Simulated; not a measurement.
`C=[C](O)[GaH][CH3]` + `N=C(O)[O][InH2]` → `[CH3][GaH][O][InH2]` + `C=C(O)C(=N)O`  (formal exchange of groups at a Ga–C bond)

Program: an electronic-structure code. Geometries: PBE0-D4/def2-TZVP. ΔE: electronic, gas phase. CBS: MP2 limit from def2 TZ/QZ plus the TZ coupled-cluster correction, frozen cores. DFT in def2-TZVPP. Elements past krypton have def2 core potentials. For Ga, In outer-core shells are correlated without core-valence functions, which leaves a few kJ/mol of doubt a bond. Scalar relativity is left out up to krypton. Each species was taken in one conformer, which may not be the lowest.

`C=[C](O)[GaH][CH3]`:

```xyz
12

C     1.790    0.904    1.088
C     0.995    0.042    0.447
O     1.363   -1.238    0.158
Ga   -0.813    0.569   -0.142
C    -1.975   -0.691   -1.094
H     2.793    0.640    1.425
H     1.449    1.910    1.294
H     2.257   -1.398    0.485
H    -1.229    2.046    0.200
H    -2.151   -0.340   -2.114
H    -2.951   -0.761   -0.607
H    -1.529   -1.685   -1.141
```

`N=C(O)[O][InH2]`:

Z-matrix (Å, degrees):
```
C
O 1 1.344
O 1 1.316 2 109.8
N 1 1.274 2 119.0 3 180.0
H 2 0.965 1 105.2 3 -179.9
In 3 2.022 1 126.7 2 -179.0
H 4 1.013 1 112.5 2 -180.0
H 6 1.696 3 106.7 1 -179.9
H 6 1.702 3 114.0 1 0.1
```

`[CH3][GaH][O][InH2]`:

Z-matrix (Å, degrees):
```
C
Ga 1 1.968
H 1 1.091 2 111.6
H 1 1.092 2 111.0 3 121.8
H 1 1.094 2 109.7 3 -119.9
O 2 1.780 1 119.2 3 17.0
H 2 1.568 1 126.2 3 -164.2
In 6 1.980 2 134.2 1 -10.0
H 8 1.710 6 112.6 2 171.2
H 8 1.718 6 115.1 2 -9.5
```

`C=C(O)C(=N)O`:

Cartesian coordinates in Å:
```
C 0.518 1.608 0.111
C -0.318 0.589 -0.073
O -1.618 0.796 -0.367
C 0.108 -0.835 0.030
N 1.246 -1.330 0.248
O -0.949 -1.657 -0.153
H 1.557 1.444 0.350
H 0.164 2.626 0.025
H -2.051 -0.062 -0.449
H 1.957 -0.617 0.362
H -0.613 -2.560 -0.084
```

| species | LDA (SPW92) energy (Eh) |
| --- | --- |
| `C=[C](O)[GaH][CH3]` | -2113.96940 |
| `N=C(O)[O][InH2]` | -433.76379 |
| `[CH3][GaH][O][InH2]` | -2227.70221 |
| `C=C(O)C(=N)O` | -320.06146 |

Problem. Work out ΔE.

Solution. ΔE = (-2227.70221) + (-320.06146) − (-2113.96940) − (-433.76379) = -0.03048 Eh = -80.0 kJ/mol. CCSD(T)/CBS gives -81.0 kJ/mol.

Largest T1 diagnostic among the species: 0.016.

From BLYP to BHLYP (50 % exact exchange), in def2-TZVPP and without D4, ΔE moves by +8.3 kJ/mol. In def2-TZVPP, CCSD(T) changes the Hartree–Fock value by −22.5 kJ/mol (the triples alone add −4.4 kJ/mol) and MP2 changes it by −29.6 kJ/mol.

Wall-clock times of runs on species here (9 to 12 atoms): PBE0-D4/def2-TZVPP single point (4 runs), 2.7 to 4 s each on 2 to 4 threads; PBE0-D4/def2-TZVP relaxation (4 runs), 9.5 s to 4.5 min each on 2 to 4 threads, plus one NVIDIA H100 GPU for one of the runs; PBE0-D4/def2-TZVP vibrational analysis (4 runs), 1.8 to 3.6 min each on 2 to 4 threads, plus one NVIDIA H100 GPU for one of the runs; CCSD(T)/def2-TZVPP single point (4 runs), 2.9 s to 5.6 min each on 2 to 4 threads, plus one NVIDIA H100 GPU for one of the runs. They ran on various AMD EPYC and Arm Neoverse processors. The hosts and some GPUs were shared with other jobs. The program was a development build.
